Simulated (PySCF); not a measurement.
Here is a job for PySCF. It runs the cation Si2H3+ as a closed-shell singlet at a fixed geometry. No other spin state was tried, so this may not be the ground state.
```python
from pyscf import gto, scf, dft

mol = gto.M(
    atom='''
Si    1.08973843   -0.57099265    0.15543880
Si   -0.96008937    0.45684283   -0.11017245
H     1.98893461    0.44226541   -0.48189672
H    -1.79656936    1.60018563   -0.54775697
H    -2.00745197   -0.44435350    0.39592494
''',
    basis='def2-qzvpp',
    charge=1,
    verbose=4,
)

mf = dft.RKS(mol)
mf.xc = 'tpss'
mf = mf.density_fit(auxbasis='def2-universal-jkfit')
mf.kernel()
mf.analyze()
```

**Question.** What number of basis functions does DF-TPSS/def2-QZVPP (PySCF) give?

**Answer.** 230

**Question.** What total energy does DF-TPSS/def2-QZVPP give?

**Answer.** -580.449740 Ha

**Question.** What is the computed HOMO-LUMO gap (DF-TPSS/def2-QZVPP)?

**Answer.** 0.44 eV

**Question.** Give the HOMO energy at the level DF-TPSS/def2-QZVPP.

**Answer.** -11.75 eV

**Question.** What nuclear repulsion energy does DF-TPSS/def2-QZVPP give?

**Answer.** 67.2931 Eh
